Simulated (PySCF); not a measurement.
B2F3 (SMILES F[B]B(F)F), doublet, at a GFN2-xTB geometry; PBE0/6-31G, IEF-PCM(dichloromethane) (PySCF).

PySCF was given this input:
```python
from pyscf import gto, scf, dft, solvent

mol = gto.Mole()
mol.atom = '''
    F     2.292995   -0.214549   -0.036347
    B     1.016801   -0.106547    0.071931
    B    -0.537658    0.049920    0.011511
    F    -1.173905    1.228287    0.138201
    F    -1.385281   -0.982278   -0.148211
'''
mol.basis = '6-31g'
mol.charge = 0
mol.spin = 1
mol.verbose = 3
mol.build()

mf = dft.UKS(mol)
mf.xc = 'pbe0'
mf = mf.PCM()
mf.with_solvent.method = 'IEF-PCM'
mf.with_solvent.eps = 8.93
mf.kernel()
mf.analyze()
```

The log (banner, timings and long lists left out):

```
WARN: PCM is an experimental feature. It is still in testing.
Features and APIs may be changed in the future.

converged SCF energy = -348.868235497661  <S^2> = 0.75184527  2S+1 = 2.0018444
**** MO energy ****
                             alpha | beta                alpha | beta
MO #1   energy= -24.8662171079963  | -24.8635768887014  occ= 1 | 1
MO #2   energy= -24.7895791179291  | -24.7880420226318  occ= 1 | 1
MO #3   energy= -24.7895564496816  | -24.7880186699296  occ= 1 | 1
MO #4   energy= -6.9086503340647   | -6.90050056993136  occ= 1 | 1
MO #5   energy= -6.8994158320333   | -6.89675297465527  occ= 1 | 1
MO #6   energy= -1.33183736899795  | -1.32591140381828  occ= 1 | 1
MO #7   energy= -1.26852114351652  | -1.26498390278631  occ= 1 | 1
MO #8   energy= -1.23296901659288  | -1.22966186839637  occ= 1 | 1
MO #9   energy= -0.631211016127339 | -0.61873488887257  occ= 1 | 1
MO #10  energy= -0.598523903479311 | -0.59115538704317  occ= 1 | 1
MO #11  energy= -0.546853894846221 | -0.538175176330326 occ= 1 | 1
MO #12  energy= -0.542619120943803 | -0.536021925145552 occ= 1 | 1
MO #13  energy= -0.540507801076608 | -0.525044041033488 occ= 1 | 1
MO #14  energy= -0.526363217426907 | -0.520896768316531 occ= 1 | 1
MO #15  energy= -0.500636520024563 | -0.486922468193644 occ= 1 | 1
MO #16  energy= -0.44112545701312  | -0.429816273445649 occ= 1 | 1
MO #17  energy= -0.422020440053751 | -0.420807071228958 occ= 1 | 1
MO #18  energy= -0.420383243107595 | -0.409010875783431 occ= 1 | 1
MO #19  energy= -0.212052198497147 | -0.0816473646458178 occ= 1 | 0
MO #20  energy= -0.0759747321969093 | -0.0599357173547914 occ= 0 | 0
MO #21  energy= 0.048686963059716  | 0.0807524713068171 occ= 0 | 0
MO #22  energy= 0.0852933766194415 | 0.128653450272768  occ= 0 | 0
MO #23  energy= 0.179246638562257  | 0.188780574193489  occ= 0 | 0
MO #24  energy= 0.284580319003554  | 0.291098484024551  occ= 0 | 0
MO #25  energy= 0.340220781332212  | 0.351470051147069  occ= 0 | 0
MO #26  energy= 0.374828604511182  | 0.411250597903174  occ= 0 | 0
MO #27  energy= 0.412314265098332  | 0.421217322295284  occ= 0 | 0

To work with the spin densities directly, `use mulliken_meta_spin()` only printing them here.

 ** Mulliken spin pop alpha/beta on meta-lowdin orthogonal AOs **
 ** Mulliken Spin Density (per atom)  **
spin density of  0 F =      0.05907
spin density of  1 B =      0.62900
spin density of  2 B =      0.23339
spin density of  3 F =      0.03927
spin density of  4 F =      0.03927
 ** Mulliken pop alpha/beta on meta-lowdin orthogonal AOs **
 ** Mulliken atomic charges   ( Nelec_alpha | Nelec_beta ) **
charge of  0F =     -0.12914  (     4.59410      4.53503 )
charge of  1B =      0.33362  (     2.64769      2.01869 )
charge of  2B =      0.32555  (     2.45392      2.22053 )
charge of  3F =     -0.26502  (     4.65214      4.61287 )
charge of  4F =     -0.26501  (     4.65214      4.61287 )
Dipole moment(X, Y, Z, Debye):  2.56173, -0.25506,  0.07708
```
